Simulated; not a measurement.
The lawrencium ion Lr96+, configuration [He] 2s2 2p3 (the NIST ground configuration).

All-electron calculation, Dirac Kohn-Sham, PBEsol, spin-unpolarised, spherical densities, finite nucleus; open shells are shared between the two j in proportion to 2j + 1; Fermi nuclear charge, rms radius 5.95 fm (estimated from 0.836 A^(1/3) + 0.57 fm). Program: a radial shooting solver on a logarithmic mesh with Libxc functionals.

Energy parts (eV):
total: -542335.63
kinetic: 791375.83
electron-nucleus: -1348965.93
Hartree: 19639.68
exchange-correlation: -4385.21

Orbitals (lengths in bohr, moments of r in powers of bohr; r(max) is where P^2 peaks):
orbital,occ.,eigenvalue (eV),<r^2>,<r>,r(max)
1s1/2,2,-166203.9,0.0001862,0.01141,0.006490
2s1/2,2,-41536.82,0.002573,0.04596,0.03989
2p1/2,1,-41012.66,0.001696,0.03629,0.02716
2p3/2,2,-33750.09,0.002740,0.04750,0.03729
3s1/2,0,-17214.73,0.01459,0.1123,0.1079
3p1/2,0,-17041.13,0.01254,0.1031,0.09790
3p3/2,0,-14942.30,0.01667,0.1197,0.1151

The highest occupied level is 2p3/2 at -33750 eV. For comparison, the ionisation energy in NIST's Atomic Spectra Database is 33900 eV (theoretical). In exact Kohn-Sham theory the highest level is minus the ionisation energy, but local and semilocal functionals leave it too shallow, through self-interaction and a potential that decays too fast; potentials with the right tail come closer. The density falls to 0.001 e/bohr^3 at r = 0.22 bohr. The electron density at the nucleus is 1.477e+07 e/bohr^3.

Beside tabulated values, note that spin-unpolarised runs miss the spin-polarisation part of the exchange energy of open shells.

Timing: the calculation behind this took 0.05 s (wall time) on one thread (processor not recorded).
